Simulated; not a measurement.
Stretching the Al1–H2 bond in AlH3O2 (SMILES [OH][AlH][OH]) (multiplicity 1 held, fragments rigid). Energies count from the point at 1.565 Å.
Geometry at that point (charge 0, multiplicity 1):
```xyz
6

Al    -0.351    -0.225    -0.187
H     -1.547    -1.014    -0.816
O     -0.129     1.392    -0.634
H      0.576     1.948    -0.298
O      0.734    -0.915     0.923
H      0.690    -1.819     1.236
```

Restricted levels (R-, RO-) in cc, def2 and unpolarised 6-31G sets keep to the state of the molecule at rest. Unrestricted levels (U-) break spin symmetry where that is lower. Active spaces are followed from a long bond inwards. Curves can end on different states.

Cores are frozen in the correlated methods.

Run with an electronic-structure code. Values without a source in brackets are computed.

```csv
level,energy at R = 5.007 Å (eV)
R-HF/cc-pV(D+d)Z,7.143
U-HF/cc-pV(D+d)Z,3.027
U-MP2/cc-pV(D+d)Z,3.603
U-SCS-MP2/cc-pV(D+d)Z,3.732
R-CCSD/cc-pV(D+d)Z,4.085
U-CCSD/cc-pV(D+d)Z,3.773
"CASSCF(2,2)/cc-pV(D+d)Z",(withheld)
"FIC-NEVPT4(SD) on CASSCF(2,2)/cc-pV(D+d)Z",3.747
"FIC-MRCISD+Q on CASSCF(2,2)/cc-pV(D+d)Z",3.773
```

R-CCSD ends too high at this distance (4.085 eV, against 3.773 eV from U-CCSD and FIC-MRCISD+Q): this is a failure of restricted coupled cluster on a broken bond, not the bond's true energy.

Fill in the missing entries.


- CASSCF(2,2)/cc-pV(D+d)Z, energy at R = 5.007 Å (eV): 3.408

Doubts at one or more of the structures used: a restricted determinant that unrestricted orbitals would lower (R-HF/cc-pV(D+d)Z, R-CCSD/cc-pV(D+d)Z); a spin-contaminated determinant (U-HF/cc-pV(D+d)Z, U-MP2/cc-pV(D+d)Z, U-SCS-MP2/cc-pV(D+d)Z, U-CCSD/cc-pV(D+d)Z); other coupled-cluster roots lie near (R-CCSD/cc-pV(D+d)Z); T1 above 0.05 (R-CCSD/cc-pV(D+d)Z).
